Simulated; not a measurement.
Results of a calculation; reference values are marked as such.
Question: The mean radii <r> (bohr) of the occupied orbitals of an atom or ion are listed with their occupations. Code: a radial shooting solver on a logarithmic mesh with Libxc functionals. Model: Dirac Kohn-Sham, exchange-only PBE, spin-unpolarised, spherical densities, finite nucleus; Fermi nuclear charge, rms radius of each element as measured or else 0.836 A^(1/3) + 0.57 fm.

| orbital | occ. | <r> |
|---|---|---|
| 1s1/2 | 2 | 0.01366 |
| 2s1/2 | 2 | 0.05655 |
| 2p1/2 | 2 | 0.04577 |
| 2p3/2 | 4 | 0.05599 |
| 3s1/2 | 2 | 0.1472 |
| 3p1/2 | 2 | 0.1382 |
| 3p3/2 | 4 | 0.1566 |
| 3d3/2 | 4 | 0.1351 |
| 3d5/2 | 6 | 0.1405 |
| 4s1/2 | 2 | 0.3201 |
| 4p1/2 | 2 | 0.3183 |
| 4p3/2 | 4 | 0.3549 |
| 4d3/2 | 4 | 0.3517 |
| 4d5/2 | 6 | 0.3626 |
| 4f5/2 | 6 | 0.3521 |
| 4f7/2 | 8 | 0.3575 |
| 5s1/2 | 2 | 0.6681 |
| 5p1/2 | 2 | 0.6950 |
| 5p3/2 | 4 | 0.7741 |
| 5d3/2 | 4 | 0.8680 |
| 5d5/2 | 6 | 0.8961 |
| 6s1/2 | 2 | 1.458 |
| 6p1/2 | 2 | 1.611 |
| 6p3/2 | 3 | 1.813 |
| 5f5/2 | 3 | 1.358 |

Name the element and its charge. Open shells, if any, fill j = l - 1/2 first.

Answer: Z = 92, uranium, charge +4: U4+ in [Hg] 5f3 6p5. The 1s radius gives Z: for a bare nucleus <r> = (2 gamma + 1)/(2Z) with gamma = sqrt(1 - (Z/c)^2), 0.01349 bohr for Z = 92, and screening makes it slightly larger (0.01366 here). The occupations add up to 88, and the charge is Z minus that.

Time and hardware: the run behind this took 0.19 s on one thread (processor not recorded).
